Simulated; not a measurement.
Reaction (ligand exchange at a Ge–F bond): `C[N](C)[Ge][F]` + `CNC` → `C[N](C)[Ge][N](C)C` + H–F

Gas-phase electronic energies from the program, PBE0-D4/def2-TZVP geometries. CBS: MP2 limit from def2 TZ/QZ plus the TZ coupled-cluster correction, frozen cores. This one scheme is used for every species. Functionals use def2-TZVPP. B3LYP here is the variant with VWN-RPA as its local correlation; programs differ in this. HSE06 is defined as in plane-wave codes. For Ge outer-core shells are correlated without core-valence functions, which leaves a few kJ/mol of doubt a bond. Scalar relativity is left out up to krypton. Each species was taken in one conformer, which may not be the lowest.

`C[N](C)[Ge][F]`:

Cartesian coordinates in Å:
```
C 0.958 0.353 -0.570
N -0.065 -0.216 0.272
C -1.402 0.215 -0.052
Ge 0.183 -1.383 1.648
F 1.947 -1.489 1.512
H 0.792 0.087 -1.622
H 1.938 -0.013 -0.267
H 0.955 1.449 -0.503
H -1.673 -0.057 -1.080
H -2.128 -0.251 0.621
H -1.506 1.304 0.042
```

`CNC`:

Z-matrix (Å, degrees):
```
C
N 1 1.445
H 1 1.094 2 109.4
H 1 1.092 2 110.0 3 117.9
H 1 1.104 2 114.0 3 -120.2
C 2 1.445 1 112.8 3 65.3
H 2 1.011 1 109.8 3 -171.9
H 6 1.104 2 114.0 1 54.9
H 6 1.094 2 109.4 1 -65.3
H 6 1.092 2 110.0 1 176.8
```

`C[N](C)[Ge][N](C)C`:

Z-matrix (Å, degrees):
```
C
N 1 1.439
H 1 1.089 2 110.9
H 1 1.100 2 112.7 3 121.6
H 1 1.099 2 110.2 3 -119.1
C 2 1.441 1 113.0 3 168.1
Ge 2 1.845 1 129.3 3 -3.6
H 6 1.099 2 111.9 1 66.6
H 6 1.094 2 110.4 1 -173.8
H 6 1.099 2 111.6 1 -53.7
N 7 1.845 2 101.8 1 -27.0
C 11 1.441 7 117.2 2 161.5
C 11 1.439 7 129.3 2 -27.0
H 12 1.099 11 111.6 7 119.2
H 12 1.099 11 111.9 7 -120.5
H 12 1.094 11 110.4 7 -1.0
H 13 1.089 11 110.9 7 -3.7
H 13 1.100 11 112.7 7 117.8
H 13 1.099 11 110.2 7 -122.8
```

H–F:

```xyz
2

F    -0.309    0.257    0.224
H     0.309   -0.257   -0.224
```

| level | ΔE (kJ/mol) | difference from CCSD(T)/CBS |
| --- | --- | --- |
| B97M-V | 93.7 | 22.0 |
| PBE0-D4 | 78.1 | 6.4 |
| B2PLYP | 90.9 | 19.2 |
| BLYP | 108.9 | 37.2 |
| B3LYP | 104.5 | 32.8 |
| HSE06 | 88.9 | 17.2 |
| CAM-B3LYP | 103.1 | 31.4 |
| HF/def2-SVP | 111.9 | 40.2 |
| MP2/def2-SVP | 77.9 | 6.2 |
| SCS-MP2/def2-QZVPP | 76.3 | 4.6 |
| CCSD(T)/CBS | 71.7 | 0 |

Largest T1 diagnostic among the species: 0.015.

From BLYP to BHLYP (50 % exact exchange), in def2-TZVPP and without D4, ΔE moves by −4.9 kJ/mol. The D4 term adds −19.9 kJ/mol with B3LYP and −11.4 kJ/mol with PBE0; it sums over pairs of atoms, weighted by their polarisabilities, and B3LYP, whose exchange is more repulsive, gets the larger term. Leaving LDA and LC-ωPBE aside and taking each functional with its dispersion term where it has one, the values, not all of them listed here, spread over 21.5 kJ/mol, from revPBE-D4 to B97M-V. LDA lies −21.3 kJ/mol from PBE without D4.

CCSD(T)/CBS has its own doubt, a few kJ/mol and more with outer-core shells, so smaller differences from it don't rank the levels.

Wall times of runs on species here (2 to 19 atoms): CCSD(T)/def2-QZVPP single point, 0.75 s on 2 threads; PBE-D4/def2-TZVPP single point (4 runs), 0.2 to 3.9 s each on 2 to 4 threads, plus one NVIDIA H100 GPU for one of the runs; CCSD(T)/def2-SVP single point (4 runs), 0.15 to 11 s each on 2 to 4 threads, plus one NVIDIA H100 GPU for one of the runs; LC-wPBE/def2-TZVPP single point, 9 s on one NVIDIA H100 GPU, with 2 threads; PBE0-D4/def2-TZVP relaxation (4 runs), 0.76 to 20 s each on 2 to 4 threads, plus one NVIDIA H100 GPU for one of the runs; PBE0-D4/def2-TZVP vibrational analysis (3 runs), 1.2 s to 1.9 min each on 2 to 4 threads. They ran on AMD EPYC 7R13 or Intel Xeon 6975P-C (where recorded). Some hosts and some GPUs were shared, so the times are rough. The program was a development build.
